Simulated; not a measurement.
Task: These are the eigenvalues of the occupied orbitals of an atom or ion with whole-number occupations (hartree). All-electron calculation, scalar-relativistic Kohn-Sham, SCAN, spin-polarised, spherical densities, finite nucleus; meta-GGA in the generalised Kohn-Sham scheme; Fermi nuclear charge, rms radius of each element as measured or else 0.836 A^(1/3) + 0.57 fm. Program: a radial shooting solver on a logarithmic mesh with Libxc functionals.

| orbital | eigenvalue |
|---|---|
| 1s down | -4735.574 |
| 1s up | -4735.574 |
| 2s up | -902.4180 |
| 2s down | -902.4158 |
| 2p up | -738.4415 |
| 2p down | -738.4395 |
| 3s up | -232.3535 |
| 3s down | -232.3257 |
| 3p up | -187.1276 |
| 3p down | -187.0958 |
| 3d up | -150.2422 |
| 3d down | -150.2137 |
| 4s up | -61.74605 |
| 4s down | -61.72291 |
| 4p up | -46.94703 |
| 4p down | -46.92627 |
| 4d up | -32.85149 |
| 4d down | -32.82600 |
| 4f up | -18.29515 |
| 4f down | -18.25466 |
| 5s up | -14.80631 |
| 5s down | -14.70459 |
| 5p up | -10.16189 |
| 5p down | -10.03030 |
| 5d up | -5.44924 |
| 5d down | -5.28721 |
| 6s up | -2.97210 |
| 6s down | -2.89663 |
| 6p up | -1.86645 |
| 6p down | -1.79371 |
| 5f up | -1.18650 |

Which element is it, and in what charge state? The configuration may be excited. Open shells, if any, are filled with parallel spins first.

Result: Z = 96, curium, charge +3: Cm3+ in [Rn] 5f7. The list shows which subshells hold electrons but not how many an open one holds; the 1s level, -4735.6 hartree, gives Z - s = 97.3 by -(Z - s)^2/2, which with screening and relativity narrows Z to a few neighbours, and the depths of the outer levels then fix element, charge and occupations together.

Run time: the run behind this took 0.48 s on one thread of Arm Neoverse N1. The host was shared with other jobs, which can slow a run.
